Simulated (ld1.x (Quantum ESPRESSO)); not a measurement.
Po (Z = 84), TM: configuration errors across variants

Po (Z = 84), norm-conserving Troullier–Martins (Kleinman–Bylander form), made with ld1.x (Quantum ESPRESSO) 7.5 (PBE, fully relativistic). Core [Xe] 4f14 5d10, reference 6s2 6p4. Waves: 6s (bound): rc 1.75 bohr; 6p (bound): rc 2.40 bohr; 6d channel at -0.15 Ry: rc 1.90 bohr. Local part: the d channel. Core correction: none.

Open shells are filled in proportion to 2j + 1 (rel_dist='average').

All-electron excitation energies from the reference (eV): (1) 6s2 6p3 9.386; (2) 6s2 6p2 26.583; (3) 6s2 6p1 52.331; (4) 6s2 6p0 87.214; (5) 6s2 6p4.3 -1.437; (6) 6s1 6p5 11.170; (7) 6s0 6p6 22.642.

A true bound ghost makes a file unfit for plane-wave use even where its test errors are small: the radial tests pick states by their node count and pass the ghost by.

Errors AE − PS in meV (a dash: test not solved or not reliable):

```csv
change,(1),(2),(3),(4),(5),(6),(7),bound ghosts
base,-4.0,-22,-46,+4.4,0.0,+5.3,+30,"s, p1/2, p3/2"
core correction a·sin(br)/r model core inside 0.88 bohr,-8.7,-58,-194,-478,-0.2,-29,-115,"s, p1/2, p3/2"
core correction a·sin(br)/r model core inside 1.30 bohr,-8.7,-58,-194,-478,-0.2,-29,-115,"s, p1/2, p3/2"
core correction a·sin(br)/r model core inside 1.60 bohr,-8.7,-58,-195,-480,-0.2,-29,-115,"s, p1/2, p3/2"
core correction a·sin(br)/r model core inside 1.80 bohr,-8.9,-59,-200,-490,-0.2,-27,-107,"s, p1/2, p3/2"
core correction a·sin(br)/r model core inside 2.06 bohr,-9.9,-65,-215,-514,-0.3,-20,-78,"s, p1/2, p3/2"
```

Task: Give the same row for: core correction a·sin(br)/r model core inside 1.12 bohr.

Result: -8.7, -58, -194, -478, -0.2, -29, -115; bound ghosts: s, p1/2, p3/2.

Cost: 7 timed runs behind this needed 2 to 3 s of wall time each (median 2 s), on one thread (processor not recorded).
